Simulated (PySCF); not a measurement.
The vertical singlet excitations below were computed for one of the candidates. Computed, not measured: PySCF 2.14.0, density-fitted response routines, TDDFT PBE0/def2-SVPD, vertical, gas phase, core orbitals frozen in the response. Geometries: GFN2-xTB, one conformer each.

```csv
state,λ (nm),f
S1,197.8,0.010
S2,174.8,0.0007
S3,172.5,0.051
S4,169.1,0.0004
S5,165.2,0.016
S6,162.0,0.0021
```

Question: Which structure fits? All have the formula C6H11N.
A. `C#CCCN(C)C`
B. `C=C1CC[C@@]1(C)N`
C. `N[C@H]1C[C@@H]2C[C@@H]2C1`
D. `CN(C)[C@]12C[C@H]1C2`
E. `C=C1CC[C@H](N)C1`

Answer: C. Its S1, at 6.27 eV, is the highest among the candidates; the nearest of the others has S1 at 5.88 eV. S1 is HOMO→LUMO (89%). Löwdin shares by element: HOMO nitrogen 60%, carbon 13% or more, hydrogen 12% or more (atoms not listed hold the other 15%); LUMO hydrogen 37% or more, carbon 12% or more (atoms not listed hold the other 50%). At the same level the other candidates give, for their lowest levels:
- `C#CCCN(C)C`: 214 nm (f 0.010); 194 nm (f 0.025); 191 nm (f 0.007); 189 nm (f 0.025); 184 nm (f 0.002); T1 5.40 eV; HOMO -6.25, LUMO 0.65 eV
- `C=C1CC[C@@]1(C)N`: 220 nm (f 0.028); 201 nm (f 0.014); 182 nm (f 0.105); 179 nm (f 0.167); 176 nm (f 0.007); T1 4.20 eV; HOMO -6.69, LUMO 0.15 eV
- `C=C1CC[C@H](N)C1`: 211 nm (f 0.019); 202 nm (f 0.026); 187 nm (f 0.027); 185 nm (f 0.208); 176 nm (f 0.005); T1 4.12 eV; HOMO -6.72, LUMO 0.16 eV
- `CN(C)[C@]12C[C@H]1C2`: 213 nm (f 0.009); 195 nm (f 0.010); 188 nm (f 0.034); 185 nm (f 0.024); 178 nm (f 0.003); T1 5.71 eV; HOMO -6.11, LUMO 0.81 eV
Triplets come from the Tamm–Dancoff approximation.

Time and hardware: 5 timed runs behind this (TDDFT PBE0/def2-SVPD; inputs of 18 atoms) took 38 to 77 s of wall time each (median 63 s), on one thread of various Arm Neoverse and Intel Xeon processors (where recorded). Some hosts were shared with other jobs.
